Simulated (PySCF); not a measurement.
## ³¹P chemical shifts

- geometry from GFN2-xTB
- PBE0/pcSseg-1 with gauge-including orbitals
- code: PySCF 2.14
- averaged over atoms made equivalent by symmetry, fast rotation or ring inversion, no relativistic terms, one computed conformer, in vacuum

Shieldings were converted by a linear fit to measured shifts: ³¹P: δ = 270.09 − 0.828σ (rms 18.1 ppm, 64 shifts vs H3PO4, solution or neat liquid). Occasional misses reach two or three times the rms, and more in compound classes unlike the fitted ones.

(1) Give the ³¹P shifts of `Cc1cc(C(C)C)pcp1`, `CP(C)c1ccccc1P`, `C#CP1CCP(C=C)CC1`, `CC=P1(CC)CC1`, `Cc1pccpc1C(C)C`, `CC(C)(C)c1ccpcp1`.

(2) Order these by ³¹P shift, lowest first.
A. Cc1pcc(C(C)C)cp1
B. C=PC(C)(C)CC
C. C=Cc1cc([SiH3])ccp1
D. CC(=O)c1pcoc1C#N
E. C#Cp1c(C)ccc1[SiH3]
F. PC1CCCCC1

Answers

(1) 
| compound | environment | δ (ppm) |
| --- | --- | --- |
| [CH3:1][c:2]1[cH:3][c:4]([CH:5]([CH3:6])[CH3:7])[p:8][cH:9][p:10]1 | P8: phosphorus bonded to 2 C, in a 6-membered ring | 215.6 |
| [CH3:1][c:2]1[cH:3][c:4]([CH:5]([CH3:6])[CH3:7])[p:8][cH:9][p:10]1 | P10: phosphorus bonded to 2 C, in a 6-membered ring | 210.5 |
| [CH3:1][P:2]([CH3:3])[c:4]1[cH:5][cH:6][cH:7][cH:8][c:9]1[PH2:10] | P2: phosphorus bonded to 3 C | -60.4 |
| [CH3:1][P:2]([CH3:3])[c:4]1[cH:5][cH:6][cH:7][cH:8][c:9]1[PH2:10] | P10: phosphorus bonded to C, 2 H | -128.1 |
| [CH:1]#[C:2][P:3]1[CH2:4][CH2:5][P:6]([CH:7]=[CH2:8])[CH2:9][CH2:10]1 | P6: phosphorus bonded to 3 C, in a 6-membered ring | -47.7 |
| [CH:1]#[C:2][P:3]1[CH2:4][CH2:5][P:6]([CH:7]=[CH2:8])[CH2:9][CH2:10]1 | P3: phosphorus bonded to 3 C, in a 6-membered ring | -83.7 |
| CC=P1(CC)CC1 | phosphorus bonded to 4 C, in a 3-membered ring | -121.0 |
| [CH3:1][c:2]1[p:3][cH:4][cH:5][p:6][c:7]1[CH:8]([CH3:9])[CH3:10] | P6: phosphorus bonded to 2 C, in a 6-membered ring | 222.8 |
| [CH3:1][c:2]1[p:3][cH:4][cH:5][p:6][c:7]1[CH:8]([CH3:9])[CH3:10] | P3: phosphorus bonded to 2 C, in a 6-membered ring | 220.8 |
| [CH3:1][C:2]([CH3:3])([CH3:4])[c:5]1[cH:6][cH:7][p:8][cH:9][p:10]1 | P10: phosphorus bonded to 2 C, in a 6-membered ring | 220.8 |
| [CH3:1][C:2]([CH3:3])([CH3:4])[c:5]1[cH:6][cH:7][p:8][cH:9][p:10]1 | P8: phosphorus bonded to 2 C, in a 6-membered ring | 212.8 |

(2) F (-128.8 ppm, phosphorus bonded to C, 2 H), E (-20.5 ppm, ring phosphorus), D (133.8 ppm, phosphorus bonded to 2 C, in a 5-membered ring), C (195.2 ppm, phosphorus bonded to 2 C, in a 6-membered ring), A (227.7 ppm, phosphorus bonded to 2 C, in a 6-membered ring), B (322.6 ppm, phosphorus bonded to 2 C).

Cost: 12 timed runs behind this (PBE0/pcSseg-1 NMR shielding; inputs of 14 to 22 atoms) took 28 s to 4.5 min of wall time each (median 75 s), on one thread of various AMD EPYC, Arm Neoverse and Intel Xeon processors (where recorded). Some hosts were shared with other jobs.
